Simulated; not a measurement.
Start from `O[Si](O)(F)O[SiH3]` and change one atom or group to get `C=C[SiH2][Si](O)(O)F`.

PBE0-D4/def2-TZVP geometries, multiplicity 1. Each molecule was computed in one conformer, which needn't be the lowest.

| property | `O[Si](O)(F)O[SiH3]` |
| --- | --- |
| HOMO–LUMO gap (PBE0/def2-TZVPP) / eV | 9.04 |
| size of the dipole moment (B3LYP/def2-TZVPP) / D | 1.26 |
| LUMO energy (ωB97M-V/def2-TZVPP) / eV | 1.57 |
| HOMO–LUMO gap (PBE/def2-TZVPP) / eV | 6.64 |
| HOMO energy (ωB97M-V/def2-TZVPP) / eV | -11.35 |
| LUMO energy (PBE0/def2-TZVPP) / eV | 0.00 |

Task: What does the change do to each property? (An estimate is asked.)

Result: Computed: 
| property | `C=C[SiH2][Si](O)(O)F` | shift |
| --- | --- | --- |
| HOMO–LUMO gap (PBE0/def2-TZVPP) / eV | 7.47 | -1.57 |
| size of the dipole moment (B3LYP/def2-TZVPP) / D | 1.51 | 0.25 |
| LUMO energy (ωB97M-V/def2-TZVPP) / eV | 1.59 | 0.02 |
| HOMO–LUMO gap (PBE/def2-TZVPP) / eV | 5.33 | -1.31 |
| HOMO energy (ωB97M-V/def2-TZVPP) / eV | -10.18 | 1.17 |
| LUMO energy (PBE0/def2-TZVPP) / eV | -0.50 | -0.50 |

With PBE0 the HOMO rises by 1.05 eV and the LUMO falls by 0.50 eV, so the gap narrows by about 1.55 eV. PBE moves the HOMO by 0.68 eV and ωB97M-V by 1.17 eV. Dipoles are sizes alone; their direction can turn.

B3LYP here is the variant with VWN-RPA as its local correlation; programs differ in this.

Positive LUMOs are unbound, so they and the gaps depend on the basis.

Wall times of runs on species here (11 to 14 atoms): PBE0-D4/def2-TZVPP single point (2 runs), 4.7 to 5.5 s each on 2 to 4 threads, plus one NVIDIA H100 GPU for one of the runs; PBE0-D4/def2-TZVP vibrational analysis, 3.5 min on 4 threads. They ran on AMD EPYC 7R13 or Arm Neoverse V1. The hosts and some GPUs were shared, so the times are rough. The program was a development build.
